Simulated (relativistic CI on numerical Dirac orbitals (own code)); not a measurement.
**Electric-dipole transitions in Rf67+**

These numbers are calculated, not measured: Dirac-Coulomb-Breit CI, separate exchange-only KLI orbitals for each configuration, QED by a radiative potential, unscaled Slater integrals (own radial code, finite nucleus).

Configurations in the expansion (outside the closed core [Ar] 3d10): 4s²4p⁶4d, 4s²4p⁶4f, 4s²4p⁵4d², 4s²4p⁵4d4f, 4s4p⁶4d², 4s4p⁶4d4f, 4s²4p⁶5s, 4s²4p⁶5p, 4p⁶4d³, 4p⁵4d⁴, 4p⁵4d³4f, 4s4p⁶4f², 4s4p⁵4f³, 4p⁶4f³. Double excitations out of closed p, d and f shells are left out; levels of such configurations are missing from the list, as are those of other unlisted configurations, and high levels can miss mixing partners.

```
λ vac (nm)                   Lower                   Upper   A (s⁻¹)  E lower (eV)  E upper (eV)
    1.3657      4s²4p⁶4d ²D3/2 [1]  4s²4p⁵4d² ²D°3/2 [110]  3.56e+13          0.00        907.84
    1.3729      4s²4p⁶4d ²D5/2 [2]  4s²4p⁵4d² ²P°3/2 [118]  2.28e+13        113.22       1016.27
    1.3756    4s²4p⁶4f ²F°7/2 [24]  4s²4p⁵4d4f ²G9/2 [155]  1.78e+13        467.32       1368.63
    1.3770      4s²4p⁶4d ²D5/2 [2]  4s²4p⁵4d² ²F°7/2 [117]  2.28e+13        113.22       1013.59
    1.3790    4s²4p⁶4f ²F°7/2 [24]  4s²4p⁵4d4f ²F7/2 [154]  1.93e+13        467.32       1366.43
    1.3818      4s²4p⁶4d ²D5/2 [2]  4s²4p⁵4d² ²D°5/2 [116]  2.36e+13        113.22       1010.48
    1.4254      4s²4p⁶4d ²D3/2 [1]   4s²4p⁵4d² ⁴G°5/2 [97]  5.99e+12          0.00        869.81
    1.5189  4s²4p⁵4d² ²H°11/2 [13]    4s4p⁶4d² ²G9/2 [130]  1.32e+13        387.66       1203.95
    1.5200    4s²4p⁵4d² ²G°7/2 [6]    4s4p⁶4d² ⁴F5/2 [120]  1.52e+13        275.12       1090.80
    1.5265    4s²4p⁵4d² ⁴G°9/2 [9]    4s4p⁶4d² ⁴F7/2 [127]  1.32e+13        380.20       1192.40
    1.5275  4s²4p⁵4d² ⁴G°11/2 [25]    4s4p⁶4d² ⁴F9/2 [137]  1.30e+13        492.73       1304.40
    2.7027      4s²4p⁶4d ²D3/2 [1]    4s²4p⁶4f ²F°5/2 [23]  5.99e+12          0.00        458.74
    2.7755    4s²4p⁵4d² ⁴F°5/2 [5]   4s²4p⁵4d4f ⁴G7/2 [45]  2.11e+12        273.70        720.40
    2.7967    4s²4p⁵4d² ²G°7/2 [6]   4s²4p⁵4d4f ²H9/2 [44]  2.66e+12        275.12        718.44
    2.8320  4s²4p⁵4d² ²H°11/2 [13]  4s²4p⁵4d4f ²I13/2 [73]  2.23e+12        387.66        825.45
    2.8824      4s²4p⁶4d ²D5/2 [2]   4s²4p⁵4d² ²D°5/2 [33]  5.11e+12        113.22        543.37
    2.9047      4s²4p⁶4d ²D5/2 [2]   4s²4p⁵4d² ²P°3/2 [32]  3.78e+12        113.22        540.06
    2.9384      4s²4p⁶4d ²D3/2 [1]   4s²4p⁵4d² ²D°3/2 [21]  3.66e+12          0.00        421.95
    2.9952      4s²4p⁶4d ²D5/2 [2]   4s²4p⁵4d² ²F°7/2 [31]  2.58e+12        113.22        527.16
    3.0537    4s²4p⁶4f ²F°5/2 [23]   4s²4p⁵4d4f ²G7/2 [94]  4.29e+12        458.74        864.75
```

Terms are leading LS components. Brackets give the number of a level in order of energy, since labels repeat. The list gives strong lines, with weight on those to low levels, without lines whose two gauges differ by over a factor of 2.5, among the lowest 200 of 2140 levels, so that lines to higher ones, which can be the strongest, are missing. Levels whose partners in the same complex of configurations lie outside the list can be far off, and so can their lines. Rates are taken at the computed energies, electric ones in the length gauge.

At this charge energies of transitions that change n are usually good to better than 1 %, and those within a shell (Δn = 0) to a few per cent.

LS names give the leading component of a level, which can be under half, so a name can repeat, a term be missing and a line seem to break the LS rules.

Cost: the run behind this took 4.1 s of wall time on one thread of Intel Xeon Platinum 8259CL (Skylake/Cascade Lake). The host was shared with other jobs, which can slow a run.
